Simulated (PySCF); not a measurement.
**[Yb(ox)]+ at several levels of theory**

Computed with PySCF 2.14.0 (density fitting, no spin-orbit coupling) at the geometry relaxed with PBE0:

```xyz
7
[Yb(ox)]+ (singlet in the valence; each metal's 4f electrons, 13 of them, lie in its core potential, out of spins and levels)
Yb    0.0000    0.0000   -0.6732
O     1.2462    0.0000    0.8277
O    -1.2462    0.0000    0.8277
C     0.7850    0.0000    2.1262
C    -0.7850    0.0000    2.1262
O     1.4552    0.0000    3.0913
O    -1.4552    0.0000    3.0913
```

| level | basis | state | HOMO (eV) | gap (eV) | charge on Yb1 (e) | population of f-type functions on Yb1 (polarisation alone where 4f lies in the core) | dipole about the centre of mass (D) | largest force component (eV/Å) |
| --- | --- | --- | --- | --- | --- | --- | --- | --- |
| PBE0 | Yb lcecp-1-SVP with ECP59, O def2-SVP, C def2-SVP | singlet | -12.25 | 3.84 | 1.51 | 0.05 | 10.73 | 0.00 |
| BP86 | the same | singlet | -10.95 | 2.02 | 1.36 | 0.05 | 9.51 | 1.25 |
| PBE | the same | singlet | -10.84 | 1.77 | 1.35 | 0.05 | 9.41 | 1.17 |

In the lcecp rows the 4f levels are missing from HOMO and gap, and the state counts the valence alone.

Charges are Mulliken's, which hang on the basis. The relaxation used the grid (50, 194), these runs (75, 302) or, all-electron (x2c bases, spin-free X2C Hamiltonian), (99, 590).

Question: What does PBE0 with Yb lcecp-1-TZVP with ECP59, O def2-TZVP, C def2-TZVP give here?

Answer: state singlet, HOMO (eV) -12.21, gap (eV) 3.84, charge on Yb1 (e) 1.73, population of f-type functions on Yb1 (polarisation alone where 4f lies in the core) 0.06, dipole about the centre of mass (D) 11.11, largest force component (eV/Å) 0.46. Time: 18 s on 2 threads of Arm Neoverse V2 (shared host), from free ions and atoms.

In the first row's basis the gap widens with exact exchange: 1.8 to 2.0 eV for PBE, BP86 (none); 3.8 eV for PBE0 (a fixed share).

An lcecp potential fixes the number of 4f electrons, so in runs with it no electron can move into or out of that shell.
